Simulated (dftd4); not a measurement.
C2H6BO2, charge +1, singlet, geometry from GFN2-xTB (a state made from the parent by changing its charge); D4 for tpss (dftd4).

The dftd4 input:
```
$ dftd4 mol.xyz --func tpss --charge 1 --json dftd4.json --noedisp

# file mol.xyz
11

C      2.57107882     0.39812957     0.27643580
O      1.18896091     0.12638107     0.27170572
B      0.00093507    -0.00662441     0.00002942
O     -1.17715504    -0.21001889    -0.27133430
C     -2.58048468    -0.33149444    -0.27673172
H      2.72426115     1.46650936     0.43936468
H      3.02888197    -0.17135893     1.08740417
H      3.00306109     0.09881213    -0.67998314
H     -2.91391717    -0.73034551     0.68278765
H     -3.02319774     0.65128439    -0.44876934
H     -2.86177643    -1.01248767    -1.08214696
```

Write the output that dftd4 gives for this input, abridged.


```
                    ____  _____ _____     ____  _  _
      -------------|  _ \|  ___|_   _|---|  _ \| || |------------
     |             | | | | |_    | | ___ | | | | || |_           |
     |             | |_| |  _|   | ||___|| |_| |__   _|          |
     |             |____/|_|     |_|     |____/   |_|            |
     |             ===================================           |
     |            E. Caldeweyher, S. Ehlert & S. Grimme          |
     |          Mulliken Center for Theoretical Chemistry        |
     |                    University of Bonn                     |
      -----------------------------------------------------------

Rational (Becke-Johnson) damping: tpss-D4-ATM
---------------------
  s6         1.0000
  s8         1.7660
  s9         1.0000
  a1         0.4282
  a2         4.5426
 alp        16.0000
--------------------

Dispersion energy:      -6.4825760818974E-03 Eh

[Info] JSON dump of results written to 'dftd4.json'
```
